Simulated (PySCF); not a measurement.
## How methods differ on the ionisation energy of At⁵⁷⁺

At⁵⁷⁺ [Ar] 3d10 (1S) → At⁵⁸⁺ [Ar] 3d9 (2D), as a difference of total energies. Calculation: PySCF 2.14, in an uncontracted even-tempered set (17 s from 15 bohr⁻², ratio 2.5; 13 p from 20 bohr⁻², ratio 2.5; 7 d from 20 bohr⁻², ratio 2.5; 4 f from 82 bohr⁻², ratio 2.7; 3 g from 120 bohr⁻², ratio 2.7); the spin-free X2C one-electron Hamiltonian (Gaussian nucleus). Correlated levels: outer shells: [Ne] frozen; virtual orbitals above 40 to 60 times the deepest correlated orbital energy dropped. The calculations carry no spin-orbit coupling.

```csv
method,ionisation energy (eV)
UHF,6032.3
LDA,6028.2
PBE0,6029.3
r2SCAN,6030.1
PW91,6028.0
M06-L,6032.5
SCS-MP2 (outer shells),6033.7
```

Q: Estimate what PBE gives.

A: 6027.5 eV, closest to PW91 among the rows shown.

Q: Estimate what MP2 (outer shells) gives.

A: 6034.0 eV, closest to SCS-MP2 (outer shells) among the rows shown.

A first-order spin-orbit estimate (lowest level to lowest level, LS coupling) adds -51.762 eV.

Breit and QED terms and the two-electron picture change are absent.

For comparison: 5976 ± 6 eV (theoretical estimate listed by NIST; NIST Atomic Spectra Database, ionization energies).
